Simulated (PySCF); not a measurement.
**Electronic absorption of C7H13FO2**

C7H13FO2.
Numbering: `[CH3:1][O:2][CH:3]([O:4][CH3:5])/[C:6]([CH3:7])=[C:8](/[CH3:9])[F:10]` (hydrogens: H11, H12, H13 on C1; H14 on C3; H15, H16, H17 on C5; H18, H19, H20 on C7; H21, H22, H23 on C9)

Computed with TDDFT PBE0/def2-SVPD, vertical, gas phase, core orbitals frozen in the response in PySCF. One conformer (not necessarily the lowest) at the PBE0-D3(BJ)/def2-SVP geometry, without solvent, vibrations or thermal averaging. Torsions of this conformer, `[CH3:1][O:2][CH:3]([O:4][CH3:5])/[C:6]([CH3:7])=[C:8](/[CH3:9])[F:10]`: C1–O2–C3–O4 -165°, O2–C3–O4–C5 64°, O2–C3–C6–C7 66°.

```
state  λ (nm)  E (eV)       f  main configurations (H = HOMO, L = LUMO)
   S1   196.0    6.33  0.0014                               H→L+1 (92%)
   S2   187.4    6.62   0.040                    H-1→L (84%), H→L (12%)
   S3   180.7    6.86   0.336                    H→L (77%), H-1→L (12%)
   S4   174.9    7.09   0.021                H-1→L+1 (46%), H→L+2 (41%)
   S5   173.3    7.15  0.0053   H-2→L (30%), H→L+2 (29%), H-1→L+1 (24%)
   S6   173.1    7.16  0.0094    H-2→L (66%), H-1→L+1 (17%), H→L+2 (8%)
   S7   171.6    7.23  0.0040     H→L+3 (62%), H→L+4 (17%), H→L+2 (14%)
   S8   166.7    7.44   0.027                  H→L+4 (67%), H→L+3 (21%)
   S9   165.0    7.51  0.0079              H-2→L+1 (73%), H-2→L+2 (13%)
  S10   159.8    7.76  0.0044                H-1→L+2 (74%), H→L+5 (14%)
```

Triplets, Tamm–Dancoff:

| state | E (eV) | λ (nm) | main configurations (H = HOMO, L = LUMO) |
| --- | --- | --- | --- |
| T1 | 4.16 | 298.2 | H→L (90%) |
| T2 | 6.20 | 200.0 | H→L+1 (90%) |
| T3 | 6.42 | 193.0 | H-1→L (92%) |
| T4 | 6.98 | 177.6 | H-1→L+1 (49%), H-2→L (35%) |

The lowest singlet comes at 196 nm (610 kJ/mol) in the vacuum ultraviolet; it is very weak; its leading configuration is HOMO→LUMO+1 (92%). The most intense listed level is S3 at 6.86 eV (181 nm, f = 0.336), 0.53 eV above S1. S5/S6 lie within about 0.01 eV of each other. Löwdin shares by element: HOMO carbon 66% or more, fluorine 12% (atoms not listed hold the other 22%); LUMO carbon 60% or more, fluorine 7% (atoms not listed hold the other 33%). Orbital energies (eV): HOMO-3 -9.25, HOMO-2 -7.91, HOMO-1 -7.59, HOMO -6.89, LUMO 0.37, LUMO+1 0.55, LUMO+2 1.11. Of the 10 states listed, 4 reach f = 0.01 and none stays under 0.0005. The oscillator strengths of these states sum to 0.456; summed over the whole spectrum of an exact calculation they would give the number of electrons, 80 (Thomas–Reiche–Kuhn). The vertical ionisation energy (ΔSCF) is 8.77 eV, 1.01 eV above S10. The window holds the lowest 10 singlets.

The TDDFT PBE0/def2-SVPD run behind this (23 atoms in its input) needed 13 min (wall time) on one thread of Arm Neoverse V1, with a peak memory of 1.4 GiB. The host was shared, so the time is rough.
